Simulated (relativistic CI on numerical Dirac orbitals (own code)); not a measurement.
# Level scheme of Bk XLIII

Calculated at this level of theory: Dirac-Coulomb-Breit CI, KLI orbitals optimised for each configuration, model QED (radiative potential, 1s self-energy scaled to tabulated hydrogen-like ionisation energies), unscaled Slater integrals (own radial code, finite nucleus).

CI space (outside the closed core [Ar] 3d10): 4s2.4p6.4d10.4f9, 4s2.4p6.4d9.4f10, 4s2.4p6.4d10.4f8.5s, 4s2.4p6.4d8.4f11, 4s2.4p6.4d10.4f7.5s2, 4s2.4p6.4d10.4f8.5p, 4s2.4p5.4d10.4f10, 4s2.4p6.4d10.4f8.5d, 4s.4p6.4d10.4f10, 4p6.4d10.4f11, 4s.4p5.4d10.4f11. Levels of other configurations are missing.

| No. | Configuration | Term | J | E (cm⁻¹) | % | Lifetime (s) | jj configuration (%) |
| --- | --- | --- | --- | --- | --- | --- | --- |
| 41 | 4s2.4p6.4d10.4f9 | 2H° | 9/2 | 285893 | 39 | 1.69e-04 | 4f5/2^5 4f7/2^4 (81) |
| 42 | 4s2.4p6.4d10.4f9 | 2K° | 15/2 | 288160 | 36 | 3.26e-05 | 4f5/2^5 4f7/2^4 (65) |
| 43 | 4s2.4p6.4d10.4f9 | 2I° | 13/2 | 288194 | 25 | 1.14e-05 | 4f5/2^4 4f7/2^5 (75) |
| 44 | 4s2.4p6.4d10.4f9 | 4F° | 7/2 | 289520 | 28 | 7.99e-05 | 4f5/2^5 4f7/2^4 (72) |
| 45 | 4s2.4p6.4d10.4f9 | 2F° | 5/2 | 294471 | 31 | 1.75e-05 | 4f5/2^5 4f7/2^4 (50) |
| 46 | 4s2.4p6.4d10.4f9 | 4K° | 17/2 | 295610 | 42 | 1.66e-05 | 4f5/2^4 4f7/2^5 (99) |
| 47 | 4s2.4p6.4d10.4f9 | 4M° | 19/2 | 298748 | 70 | 1.97e-05 | 4f5/2^4 4f7/2^5 (98) |
| 48 | 4s2.4p6.4d10.4f9 | 4P° | 3/2 | 299926 | 36 | 2.04e-05 | 4f5/2^5 4f7/2^4 (88) |
| 49 | 4s2.4p6.4d10.4f9 | 4P° | 5/2 | 301690 | 22 | 2.07e-05 | 4f5/2^5 4f7/2^4 (52) |
| 50 | 4s2.4p6.4d10.4f9 | 4P° | 1/2 | 305283 | 68 | 1.24e-05 | 4f5/2^4 4f7/2^5 (91) |
| 51 | 4s2.4p6.4d10.4f9 | 2I° | 11/2 | 310043 | 33 | 3.69e-05 | 4f5/2^5 4f7/2^4 (60) |
| 52 | 4s2.4p6.4d10.4f9 | 6P° | 7/2 | 312444 | 35 | 1.78e-05 | 4f5/2^4 4f7/2^5 (78) |
| 53 | 4s2.4p6.4d10.4f9 | 4G° | 11/2 | 319844 | 25 | 1.61e-05 | 4f5/2^4 4f7/2^5 (66) |
| 54 | 4s2.4p6.4d10.4f9 | 4I° | 13/2 | 320179 | 29 | 1.77e-05 | 4f5/2^4 4f7/2^5 (85) |
| 55 | 4s2.4p6.4d10.4f9 | 4F° | 5/2 | 320637 | 28 | 1.29e-05 | 4f5/2^4 4f7/2^5 (58) |
| 56 | 4s2.4p6.4d10.4f9 | 4K° | 15/2 | 320954 | 31 | 1.72e-05 | 4f5/2^4 4f7/2^5 (87) |
| 57 | 4s2.4p6.4d10.4f9 | 2O° | 21/2 | 321759 | 40 | 2.40e-05 | 4f5/2^4 4f7/2^5 (95) |
| 58 | 4s2.4p6.4d10.4f9 | 2M° | 19/2 | 323539 | 38 | 2.21e-05 | 4f5/2^4 4f7/2^5 (98) |
| 59 | 4s2.4p6.4d10.4f9 | 2D° | 3/2 | 325481 | 31 | 2.69e-05 | 4f5/2^5 4f7/2^4 (62) |
| 60 | 4s2.4p6.4d10.4f9 | 4I° | 9/2 | 325616 | 27 | 1.52e-05 | 4f5/2^4 4f7/2^5 (85) |
| 61 | 4s2.4p6.4d10.4f9 | 4I° | 13/2 | 330039 | 32 | 6.08e-05 | 4f5/2^5 4f7/2^4 (76) |
| 62 | 4s2.4p6.4d10.4f9 | 4F° | 7/2 | 330462 | 41 | 1.86e-05 | 4f5/2^4 4f7/2^5 (76) |
| 63 | 4s2.4p6.4d10.4f9 | 6P° | 3/2 | 331751 | 33 | 1.60e-05 | 4f5/2^4 4f7/2^5 (80) |
| 64 | 4s2.4p6.4d10.4f9 | 4G° | 5/2 | 336735 | 44 | 1.76e-05 | 4f5/2^4 4f7/2^5 (92) |
| 65 | 4s2.4p6.4d10.4f9 | 4G° | 9/2 | 337890 | 28 | 1.86e-05 | 4f5/2^4 4f7/2^5 (89) |
| 66 | 4s2.4p6.4d10.4f9 | 4K° | 11/2 | 338330 | 29 | 1.51e-05 | 4f5/2^4 4f7/2^5 (90) |
| 67 | 4s2.4p6.4d10.4f9 | 2P° | 1/2 | 340003 | 54 | 2.36e-04 | 4f5/2^5 4f7/2^4 (81) |
| 68 | 4s2.4p6.4d10.4f9 | 2L° | 17/2 | 342013 | 49 | 3.70e-05 | 4f5/2^4 4f7/2^5 (90) |
| 69 | 4s2.4p6.4d10.4f9 | 2H° | 11/2 | 343761 | 23 | 1.71e-05 | 4f5/2^4 4f7/2^5 (84) |
| 70 | 4s2.4p6.4d10.4f9 | 4K° | 15/2 | 345786 | 25 | 2.32e-05 | 4f5/2^4 4f7/2^5 (90) |

Energies count from the lowest computed level; ° marks odd parity; lifetimes are radiative, by E1, M1, E2, M2 decay to levels of this space only. Filled j subshells are mostly left out of the jj labels.

The mean weight of the leading LS term, summed over parents, in these 30 levels is 36 %, and that of the leading jj configuration (from the same eigenvectors) 80 %, so jj coupling describes them better and the LS labels are nominal.

At this charge energies of transitions that change n are usually good to better than 1 %, and those within a shell (Δn = 0) to a few per cent.

LS names give the leading component of a level, which can be under half, so a name can repeat, a term be missing and a line seem to break the LS rules.

Cost: the run behind this took 14 s of wall time on one thread (processor not recorded).
